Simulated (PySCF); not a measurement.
B(H2O)Me3, C₃H₁₁BO.
SMILES: `CB(C)(C)<-O`

The closed-shell ground state was solved at several levels (PySCF, density fitting, gas phase, non-relativistic). Isolated species at its PBE0-D3(BJ)/def2-SVP geometry, gas phase.

```
            level  basis functions  total energy (Eh)  HOMO (eV)  LUMO (eV)  gap (eV)  dipole (D)
wB97X-D/def2-SVPD              191          -220.8207      -9.68       1.19     10.87        3.30
     KT2/pcSseg-1              140          -224.6312      -6.49      -0.92      5.57        3.35
      B3LYP/pcJ-1              245          -221.0626      -7.58      -0.30      7.28        3.49
```

Problem. What might PBE0/pcSseg-1 (140 basis functions) give for the same quantities?

Solution. Total energy -220.7360 Eh, HOMO -7.77 eV, LUMO 0.09 eV, gap 7.86 eV, dipole 3.45 D.

Problem. Over all these levels, which gives the widest orbital gap and which the narrowest?

Solution. wB97X-D/def2-SVPD (range-separated hybrid) has the widest, 10.87 eV, and KT2/pcSseg-1 (GGA) the narrowest, 5.57 eV. Functional and basis both differ between the two, so the spread mixes both effects.

Problem. How far do the dipole and the HOMO energy spread over the levels?

Solution. The dipole runs from 3.30 to 3.49 D (mean 3.40 D) and the HOMO from -9.68 to -6.49 eV.

Note: wB97X-D ran without an empirical dispersion term, which enters the total energy and its gradient alone.

Wall time of the runs with 16 atoms in the input: PBE0/pcSseg-1 NMR shielding, 16 s; KT2/pcSseg-1 NMR shielding, 19 s; B3LYP/pcJ-1 indirect spin-spin coupling, 34 s; TDDFT wB97X-D/def2-SVPD, 79 s. They ran on one thread of Arm Neoverse V1. This isn't a like-for-like benchmark. The hosts were shared with other jobs, which can slow a run.
